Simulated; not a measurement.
An input meant for Au(CO)(SeMe) (C₂H₃AuOSe) (charge 0, singlet).

```yaml
crystal:
  periodic: [false, false, false]
  atoms:
    - {symbol: Au, position_ang: [0.475295, -1.031033, 1.054075]}
    - {symbol: C, position_ang: [0.443509, -1.163911, 2.985116]}
    - {symbol: O, position_ang: [0.414032, -1.215857, 4.135051]}
    - {symbol: Se, position_ang: [0.540656, -0.906583, -1.345059]}
    - {symbol: C, position_ang: [-0.348069, 0.840835, -1.645992]}
    - {symbol: H, position_ang: [-1.382643, 0.830025, -1.258815]}
    - {symbol: H, position_ang: [-0.370033, 0.984748, -2.742616]}
    - {symbol: H, position_ang: [0.227244, 1.661776, -1.181770]}
basis:
  gaussian: {orbitals: def2-TZVP}
magnetization: {spin_polarized: true, initial_magnetization: 1}
hamiltonian: {xc: {name: r2SCAN50}, pseudopotentials: {relativity: none}}
scf: {lower_state_search: off}
output: {forces: true}
```

```sh
$ dft run in.yaml --threads 2 --pin off --events-out ev --progress --plain --max-ram 4352MiB
```

Output, abridged:

```
Error: a molecule whose nuclei and cores have a total charge of 76 cannot have a net charge of 0 together with 1 unpaired electrons
```

(1) Something in this input is off. What?

## Answers

(1) The number of unpaired electrons doesn't fit the electron count. The program refused the input.

The run behind this (8 atoms in its input) lasted 0.05 s of wall time on 2 threads of Arm Neoverse V1. The host was shared, and the program was a development build.
